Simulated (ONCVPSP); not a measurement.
**astatine (At), ONCV: configuration errors across variants**

ONCVPSP 4.0.1 input, shortened (lines: element, Z, core and valence counts, functional; n l f; lmax; l rc ep ncon nbas qcut; lloc lpopt rc5 dvloc0; l nproj debl; icmod fcfact rcfact), PBE, scalar-relativistic:

```
  At 85.00   10    5        4      upf
    1    0    2.00
    2    0    2.00
    2    1    6.00
    3    0    2.00
    3    1    6.00
    3    2   10.00
    4    0    2.00
    4    1    6.00
    4    2   10.00
    4    3   14.00
    5    0    2.00
    5    1    6.00
    5    2   10.00
    6    0    2.00
    6    1    3.00
    2
    0    1.05    0.00    4    8    9.20
    1    1.65    0.00    4    7    9.70
    2    1.60    0.00    5   10    9.20
    4    5    0.95    0.00
    0    2    0.80
    1    2    1.70
    2    2    0.70
    3    6.00    1.25
```

In the d channel the program set the typed energies aside and used -2.155, 0.250 Ha.

All-electron excitation energies from the reference (eV): (1) 5s2 5p6 5d10 6s2 6p5 -29.187; (2) 5s2 5p6 5d10 6s2 6p4 -18.703; (3) 5s2 5p6 5d10 6s2 6p2 27.627; (4) 5s2 5p6 5d10 6s1 6p6 -16.322.

2 further variants failed, have other tests or another functional or relativity, and are left out.

A true bound ghost makes a file unfit for plane-wave use even where its test errors are small: the radial tests pick states by their node count and pass the ghost by.

Errors AE − PS in meV (a dash: test not solved or not reliable):

| change | (1) | (2) | (3) | (4) | bound ghosts | GHOST(+) flags above zero |
| --- | --- | --- | --- | --- | --- | --- |
| base | +13 | +8.8 | -15 | +12 | none | s |
| s: qcut 9.3 | +13 | +8.8 | -15 | +12 | none | s |
| p: rc 1.48 | +13 | +8.7 | -14 | +11 | none | s |
| s: nproj 4 | +13 | +8.8 | -15 | +12 | s | s |
| local potential polynomial inside 0.95 bohr (lpopt 5, dvloc0 1.5 Ha) | +13 | +8.8 | -15 | +12 | none | s |

Problem. Give the same row for: core correction Teter function, fcfact 6, rcfact 1.52.

Solution. +13, +8.8, -15, +11; bound ghosts: none; GHOST(+) flags above zero: s.

Time and hardware: 6 timed runs behind this took 3.7 to 4.7 s of wall time each (median 3.8 s), on one thread (processor not recorded).
